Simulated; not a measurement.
Species: adamantane-like cage (HSi)3(benzylSi)O6 (charge 0, multiplicity 1).

Level of theory: B3LYP-D3(BJ)/def2-SVP. No frequencies were computed at this level.

Input:
```yaml
crystal:
  periodic: [false, false, false]
  atoms:
    - { symbol: Si, position_ang: [-1.104417, 0.513689, -0.331919] }
    - { symbol: Si, position_ang: [-1.182579, -1.386543, -2.354276] }
    - { symbol: Si, position_ang: [-3.443888, 0.110281, -1.767769] }
    - { symbol: Si, position_ang: [-2.560378, -1.825082, 0.01186] }
    - { symbol: O, position_ang: [-0.323244, -0.252438, -1.551647] }
    - { symbol: O, position_ang: [-2.457848, 1.159936, -0.998836] }
    - { symbol: O, position_ang: [-1.622764, -0.66688, 0.681219] }
    - { symbol: O, position_ang: [-3.821206, -1.039809, -0.670008] }
    - { symbol: O, position_ang: [-1.694324, -2.450317, -1.224484] }
    - { symbol: O, position_ang: [-2.523697, -0.62698, -2.899024] }
    - { symbol: H, position_ang: [-0.432117, -2.003724, -3.400239] }
    - { symbol: H, position_ang: [-4.595776, 0.747427, -2.320335] }
    - { symbol: H, position_ang: [-2.970292, -2.811007, 0.959772] }
    - { symbol: C, position_ang: [-0.026128, 1.771659, 0.530844] }
    - { symbol: C, position_ang: [1.263549, 1.113747, 0.896412] }
    - { symbol: C, position_ang: [1.372404, 0.381847, 2.071899] }
    - { symbol: C, position_ang: [2.556468, -0.253239, 2.400163] }
    - { symbol: C, position_ang: [3.649034, -0.168689, 1.553658] }
    - { symbol: C, position_ang: [3.547124, 0.552038, 0.37615] }
    - { symbol: C, position_ang: [2.361755, 1.186616, 0.050196] }
    - { symbol: H, position_ang: [-0.535243, 2.134092, 1.41893] }
    - { symbol: H, position_ang: [0.147905, 2.617698, -0.126775] }
    - { symbol: H, position_ang: [0.517221, 0.310468, 2.727371] }
    - { symbol: H, position_ang: [2.627665, -0.81661, 3.319201] }
    - { symbol: H, position_ang: [4.574402, -0.66328, 1.809634] }
    - { symbol: H, position_ang: [4.39431, 0.620371, -0.290701] }
    - { symbol: H, position_ang: [2.282063, 1.74463, -0.870994] }
basis:
  gaussian: { orbitals: def2-svp }
hamiltonian:
  xc: b3lyp
  dispersion: d3bj
relax:
  max_steps: 150
```

Output:

```
[...]
reference -51206.49334844 eV, -1881.8039215475 hartree; 78, 78 occupied and 226, 226 virtual orbitals, 3216 factors
relax step   2: F+E_penalty+E_count = -51208.52766261 eV  Δ(F+E_penalty+E_count) = -4.004e-1 eV  max|allowed force component| = 9.684e-1 eV/Å  Δτ_max = 0.0730 Å  (32 SCF iters, accepted)
these checks for a lower state are left out or cut short: starts, cluster_reference, orbital_swaps, neighbouring_geometries, increment
3216 factors; integrals over basis functions are off by at most 3.4e-4 eV
mean field evaluation 32: about -51206.6260 eV, gradient 1.6e-5 eV
mean field -51206.62598374 eV, -1881.8087958047 hartree, gradient 1.6e-5 eV, S^2 0.000000; 0 other end points of the search recorded, 0 dependent functions left out
reference -51206.62639385 eV, -1881.8088108758 hartree; 78, 78 occupied and 226, 226 virtual orbitals, 3216 factors
relax step   3: F+E_penalty+E_count = -51208.64184989 eV  Δ(F+E_penalty+E_count) = -1.142e-1 eV  max|allowed force component| = 1.137e-1 eV/Å  Δτ_max = 0.0513 Å  (32 SCF iters, accepted)
these checks for a lower state are left out or cut short: starts, cluster_reference, orbital_swaps, neighbouring_geometries, increment
3216 factors; integrals over basis functions are off by at most 3.4e-4 eV
mean field -51206.62819861 eV, -1881.8088771998 hartree, gradient 1.6e-5 eV, S^2 0.000000; 0 other end points of the search recorded, 0 dependent functions left out
reference -51206.62860852 eV, -1881.8088922638 hartree; 78, 78 occupied and 226, 226 virtual orbitals, 3216 factors
relax step   4: F+E_penalty+E_count = -51208.64345825 eV  Δ(F+E_penalty+E_count) = -1.608e-3 eV  max|allowed force component| = 1.105e-1 eV/Å  Δτ_max = 0.0139 Å  (32 SCF iters, accepted)
these checks for a lower state are left out or cut short: starts, cluster_reference, orbital_swaps, neighbouring_geometries, increment
3216 factors; integrals over basis functions are off by at most 3.4e-4 eV
mean field -51206.62959085 eV, -1881.8089283637 hartree, gradient 1.7e-5 eV, S^2 0.000000; 0 other end points of the search recorded, 0 dependent functions left out
reference -51206.63000071 eV, -1881.8089434256 hartree; 78, 78 occupied and 226, 226 virtual orbitals, 3216 factors
relax step   5: F+E_penalty+E_count = -51208.64449190 eV  Δ(F+E_penalty+E_count) = -1.034e-3 eV  max|allowed force component| = 2.338e-2 eV/Å  Δτ_max = 0.0101 Å  (25 SCF iters, accepted)
these checks for a lower state are left out or cut short: starts, cluster_reference, orbital_swaps, neighbouring_geometries, increment
3216 factors; integrals over basis functions are off by at most 3.4e-4 eV
mean field -51206.63033558 eV, -1881.8089557319 hartree, gradient 1.7e-5 eV, S^2 0.000000; 0 other end points of the search recorded, 0 dependent functions left out
reference -51206.63074531 eV, -1881.8089707893 hartree; 78, 78 occupied and 226, 226 virtual orbitals, 3216 factors
relax step   6: F+E_penalty+E_count = -51208.64500048 eV  Δ(F+E_penalty+E_count) = -5.086e-4 eV  max|allowed force component| = 1.380e-2 eV/Å  Δτ_max = 0.0204 Å  (32 SCF iters, accepted)
these checks for a lower state are left out or cut short: starts, cluster_reference, orbital_swaps, neighbouring_geometries, increment
3216 factors; integrals over basis functions are off by at most 3.4e-4 eV
mean field -51206.63206375 eV, -1881.8090192410 hartree, gradient 1.7e-5 eV, S^2 0.000000; 0 other end points of the search recorded, 0 dependent functions left out
reference -51206.63247317 eV, -1881.8090342868 hartree; 78, 78 occupied and 226, 226 virtual orbitals, 3216 factors
relax step   7: F+E_penalty+E_count = -51208.64591999 eV  Δ(F+E_penalty+E_count) = -9.195e-4 eV  max|allowed force component| = 4.270e-2 eV/Å  Δτ_max = 0.0576 Å  (31 SCF iters, accepted)
these checks for a lower state are left out or cut short: starts, cluster_reference, orbital_swaps, neighbouring_geometries, increment
3216 factors; integrals over basis functions are off by at most 3.5e-4 eV
mean field evaluation 64: about -51206.6339 eV, gradient 2.4e-4 eV
mean field -51206.63393320 eV, -1881.8090879418 hartree, gradient 1.8e-5 eV, S^2 0.000000; 0 other end points of the search recorded, 0 dependent functions left out
reference -51206.63434209 eV, -1881.8091029686 hartree; 78, 78 occupied and 226, 226 virtual orbitals, 3216 factors
relax step   8: F+E_penalty+E_count = -51208.64676338 eV  Δ(F+E_penalty+E_count) = -8.434e-4 eV  max|allowed force component| = 5.602e-2 eV/Å  Δτ_max = 0.0736 Å  (31 SCF iters, accepted)
these checks for a lower state are left out or cut short: starts, cluster_reference, orbital_swaps, neighbouring_geometries, increment
3216 factors; integrals over basis functions are off by at most 3.5e-4 eV
mean field -51206.63468266 eV, -1881.8091154842 hartree, gradient 1.8e-5 eV, S^2 0.000000; 0 other end points of the search recorded, 0 dependent functions left out
reference -51206.63509115 eV, -1881.8091304957 hartree; 78, 78 occupied and 226, 226 virtual orbitals, 3216 factors
relax step   9: F+E_penalty+E_count = -51208.64726879 eV  Δ(F+E_penalty+E_count) = -5.054e-4 eV  max|allowed force component| = 4.738e-2 eV/Å  Δτ_max = 0.0379 Å  (31 SCF iters, accepted)
these checks for a lower state are left out or cut short: starts, cluster_reference, orbital_swaps, neighbouring_geometries, increment
3216 factors; integrals over basis functions are off by at most 3.5e-4 eV
mean field -51206.63483134 eV, -1881.8091209481 hartree, gradient 1.8e-5 eV, S^2 0.000000; 0 other end points of the search recorded, 0 dependent functions left out
reference -51206.63523928 eV, -1881.8091359394 hartree; 78, 78 occupied and 226, 226 virtual orbitals, 3216 factors
relax step  10: F+E_penalty+E_count = -51208.64769373 eV  Δ(F+E_penalty+E_count) = -4.249e-4 eV  max|allowed force component| = 2.914e-2 eV/Å  Δτ_max = 0.0375 Å  (31 SCF iters, accepted)
these checks for a lower state are left out or cut short: starts, cluster_reference, orbital_swaps, neighbouring_geometries, increment
3216 factors; integrals over basis functions are off by at most 3.5e-4 eV
mean field -51206.63444711 eV, -1881.8091068277 hartree, gradient 1.8e-5 eV, S^2 0.000000; 0 other end points of the search recorded, 0 dependent functions left out
reference -51206.63485456 eV, -1881.8091218012 hartree; 78, 78 occupied and 226, 226 virtual orbitals, 3216 factors
relax step  11: F+E_penalty+E_count = -51208.64785702 eV  Δ(F+E_penalty+E_count) = -1.633e-4 eV  max|allowed force component| = 3.097e-2 eV/Å  Δτ_max = 0.0302 Å  (31 SCF iters, accepted)
these checks for a lower state are left out or cut short: starts, cluster_reference, orbital_swaps, neighbouring_geometries, increment
3216 factors; integrals over basis functions are off by at most 3.5e-4 eV
mean field -51206.63362219 eV, -1881.8090765125 hartree, gradient 1.8e-5 eV, S^2 0.000000; 0 other end points of the search recorded, 0 dependent functions left out
reference -51206.63402907 eV, -1881.8090914650 hartree; 78, 78 occupied and 226, 226 virtual orbitals, 3216 factors
relax step  12: F+E_penalty+E_count = -51208.64799286 eV  Δ(F+E_penalty+E_count) = -1.358e-4 eV  max|allowed force component| = 2.821e-2 eV/Å  Δτ_max = 0.0452 Å  (31 SCF iters, accepted)
these checks for a lower state are left out or cut short: starts, cluster_reference, orbital_swaps, neighbouring_geometries, increment
3216 factors; integrals over basis functions are off by at most 3.5e-4 eV
mean field evaluation 96: about -51206.6331 eV, gradient 4.2e-1 eV
mean field -51206.63372325 eV, -1881.8090802265 hartree, gradient 1.7e-5 eV, S^2 0.000000; 0 other end points of the search recorded, 0 dependent functions left out
reference -51206.63413025 eV, -1881.8090951833 hartree; 78, 78 occupied and 226, 226 virtual orbitals, 3216 factors
relax step  13: F+E_penalty+E_count = -51208.64812128 eV  Δ(F+E_penalty+E_count) = -1.284e-4 eV  max|allowed force component| = 9.904e-3 eV/Å  Δτ_max = 0.0067 Å  (25 SCF iters, accepted)
these checks for a lower state are left out or cut short: starts, cluster_reference, orbital_swaps, neighbouring_geometries, increment
3216 factors; integrals over basis functions are off by at most 3.5e-4 eV
mean field -51206.63343638 eV, -1881.8090696840 hartree, gradient 2.0e-5 eV, S^2 0.000000; 0 other end points of the search recorded, 0 dependent functions left out
reference -51206.63384342 eV, -1881.8090846428 hartree; 78, 78 occupied and 226, 226 virtual orbitals, 3216 factors
relax step  14: F+E_penalty+E_count = -51208.64818766 eV  Δ(F+E_penalty+E_count) = -6.638e-5 eV  max|allowed force component| = 9.811e-3 eV/Å  Δτ_max = 0.0124 Å  (25 SCF iters, accepted)
these checks for a lower state are left out or cut short: starts, cluster_reference, orbital_swaps, neighbouring_geometries, increment
3216 factors; integrals over basis functions are off by at most 3.5e-4 eV
mean field -51206.63332134 eV, -1881.8090654566 hartree, gradient 1.6e-5 eV, S^2 0.000000; 0 other end points of the search recorded, 0 dependent functions left out
reference -51206.63372836 eV, -1881.8090804144 hartree; 78, 78 occupied and 226, 226 virtual orbitals, 3216 factors
relax step  15: F+E_penalty+E_count = -51208.64822139 eV  Δ(F+E_penalty+E_count) = -3.373e-5 eV  max|allowed force component| = 1.120e-2 eV/Å  Δτ_max = 0.0153 Å  (25 SCF iters, accepted)
these checks for a lower state are left out or cut short: starts, cluster_reference, orbital_swaps, neighbouring_geometries, increment
3216 factors; integrals over basis functions are off by at most 3.5e-4 eV
mean field -51206.63323238 eV, -1881.8090621874 hartree, gradient 1.8e-5 eV, S^2 0.000000; 0 other end points of the search recorded, 0 dependent functions left out
reference -51206.63363939 eV, -1881.8090771448 hartree; 78, 78 occupied and 226, 226 virtual orbitals, 3216 factors
relax step  16: F+E_penalty+E_count = -51208.64825882 eV  Δ(F+E_penalty+E_count) = -3.743e-5 eV  max|allowed force component| = 7.686e-3 eV/Å  Δτ_max = 0.0236 Å  (32 SCF iters, accepted)
these checks for a lower state are left out or cut short: starts, cluster_reference, orbital_swaps, neighbouring_geometries, increment
3216 factors; integrals over basis functions are off by at most 3.5e-4 eV
mean field -51206.63331147 eV, -1881.8090650938 hartree, gradient 1.2e-5 eV, S^2 0.000000; 0 other end points of the search recorded, 0 dependent functions left out
reference -51206.63371851 eV, -1881.8090800523 hartree; 78, 78 occupied and 226, 226 virtual orbitals, 3216 factors
relax step  17: F+E_penalty+E_count = -51208.64827246 eV  Δ(F+E_penalty+E_count) = -1.365e-5 eV  max|allowed force component| = 3.545e-3 eV/Å  Δτ_max = 0.0110 Å  (25 SCF iters, accepted)
3216 factors; integrals over basis functions are off by at most 3.5e-4 eV
mean field evaluation 128: about -51177.3341 eV, gradient 1.2e2 eV
mean field -51206.63331147 eV, -1881.8090650938 hartree, gradient 1.2e-5 eV, S^2 0.000000; 1 other end points of the search recorded, 0 dependent functions left out
reference -51206.63371851 eV, -1881.8090800523 hartree; 78, 78 occupied and 226, 226 virtual orbitals, 3216 factors
Total energy: -51208.64867951 eV, -1881.8831285031 hartree
Atom 0 at    -1.075590     0.568672    -0.368528 Å, force     0.002897     0.001452    -0.001371 eV/Å
Atom 1 at    -1.237298    -1.291603    -2.543258 Å, force     0.000474     0.000276    -0.001832 eV/Å
Atom 2 at    -3.581052     0.097692    -1.679494 Å, force    -0.000147     0.002957     0.000780 eV/Å
Atom 3 at    -2.433405    -1.932378    -0.026902 Å, force     0.000411    -0.000735     0.000552 eV/Å
Atom 4 at    -0.363029    -0.123396    -1.724850 Å, force    -0.000285    -0.000055     0.000007 eV/Å
Atom 5 at    -2.547705     1.171721    -0.914938 Å, force    -0.003030     0.000062    -0.000739 eV/Å
Atom 6 at    -1.481889    -0.722390     0.628470 Å, force    -0.000374    -0.003200     0.000372 eV/Å
Atom 7 at    -3.810031    -1.158436    -0.592777 Å, force    -0.000541    -0.000772     0.000476 eV/Å
Atom 8 at    -1.620940    -2.453933    -1.397587 Å, force    -0.000434    -0.000080     0.001295 eV/Å
Atom 9 at    -2.693950    -0.560478    -2.940847 Å, force     0.000515    -0.000432    -0.000624 eV/Å
Atom 10 at    -0.532474    -1.837362    -3.705064 Å, force    -0.000415     0.000034     0.000877 eV/Å
Atom 11 at    -4.834503     0.715382    -2.117752 Å, force     0.000767    -0.000389    -0.000144 eV/Å
Atom 12 at    -2.728135    -3.014056     0.915149 Å, force    -0.000540     0.000321    -0.000402 eV/Å
Atom 13 at     0.012852     1.804934     0.463885 Å, force     0.003264    -0.000970     0.001388 eV/Å
Atom 14 at     1.295160     1.138418     0.906011 Å, force    -0.001802     0.001804     0.003545 eV/Å
Atom 15 at     1.381856     0.518214     2.161342 Å, force     0.001231    -0.000938    -0.003187 eV/Å
Atom 16 at     2.548588    -0.142390     2.550953 Å, force     0.000737     0.001412    -0.002158 eV/Å
Atom 17 at     3.645651    -0.200482     1.687032 Å, force    -0.000958    -0.000283    -0.000774 eV/Å
Atom 18 at     3.564589     0.403854     0.429492 Å, force     0.000246    -0.000913     0.000995 eV/Å
Atom 19 at     2.397126     1.064033     0.041251 Å, force    -0.000578    -0.000513    -0.001266 eV/Å
Atom 20 at    -0.540736     2.228752     1.316758 Å, force    -0.000736    -0.000006    -0.000578 eV/Å
Atom 21 at     0.203994     2.625499    -0.245736 Å, force    -0.000493    -0.000285    -0.000299 eV/Å
Atom 22 at     0.522409     0.548875     2.835798 Å, force     0.000316     0.000620    -0.000567 eV/Å
Atom 23 at     2.599770    -0.615833     3.534502 Å, force     0.000574     0.000509    -0.000473 eV/Å
Atom 24 at     4.559020    -0.716897     1.991440 Å, force    -0.000199     0.000508     0.000204 eV/Å
Atom 25 at     4.414900     0.360003    -0.255533 Å, force    -0.000948     0.000427     0.001616 eV/Å
Atom 26 at     2.334821     1.523486    -0.948518 Å, force     0.000045    -0.000812     0.002306 eV/Å
Dipole moment:     0.111003     0.107698     0.080347 e Å
```

Cost: around 26 core-minutes (rough).
